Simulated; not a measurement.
Reactions of `O=C[CH2][ZnH]`.

Computed with an electronic-structure code on PBE0-D4/def2-TZVP structures; ΔE is electronic, products minus reactants. CCSD(T)/CBS is the MP2 limit (def2-TZVPP, def2-QZVPP) plus CCSD(T) − MP2 in def2-TZVPP, frozen cores. This one scheme is used for every species. For Br outer-core shells are correlated without core-valence functions, which leaves a few kJ/mol of doubt a bond. Scalar relativity is left out up to krypton. One conformer a species, not always the lowest.

Task: Order these by ΔE at CCSD(T)/CBS, lowest first. (An estimate is asked.)
A. `O=C[CH2][ZnH]` + `FB(Cl)CCl` → `F[B]([ZnH])CCl` + `O=CCCl`
B. `O=C[CH2][ZnH]` + `C=C[SiH2][AlH2]` → `[AlH2][SiH2][ZnH]` + `C=CCC=O`
C. `O=C[CH2][ZnH]` + `O[SiH2]O[SiH2]F` → `F[SiH2][O][ZnH]` + `O=CC[SiH2]O`
D. `O=C[CH2][ZnH]` + `BNC` → `B[N](C)[ZnH]` + `CC=O`
E. `O=C[CH2][ZnH]` + `N=C(N)O` → `N/C(O)=N\C=O` + `[CH3][ZnH]`
F. `O=C[CH2][ZnH]` + HBr → `[ZnH][Br]` + `CC=O`
G. `O=C[CH2][ZnH]` + CH₃OH → `COCC=O` + `[ZnH2]`
H. `O=C[CH2][ZnH]` + `FCS` → `O=CC(F)S` + `[CH3][ZnH]`

Result: F (-160.5 kJ/mol), E (-50.7 kJ/mol), D (-19.0 kJ/mol), B (-5.8 kJ/mol), H (+24.8 kJ/mol), C (+33.0 kJ/mol), G (+88.8 kJ/mol), A (+190.5 kJ/mol).

Largest T1 diagnostic: 0.016, for `[ZnH2]`.

Wall times of runs on species here (2 to 11 atoms): PBE0-D4/def2-TZVPP single point (23 runs), 0.5 to 8.1 s each; PBE0-D4/def2-TZVP vibrational analysis (17 runs), 3.5 s to 3.4 min each. They ran on 2 to 4 threads of various AMD EPYC and Arm Neoverse processors (where recorded). Some hosts were shared, and the program was a development build.
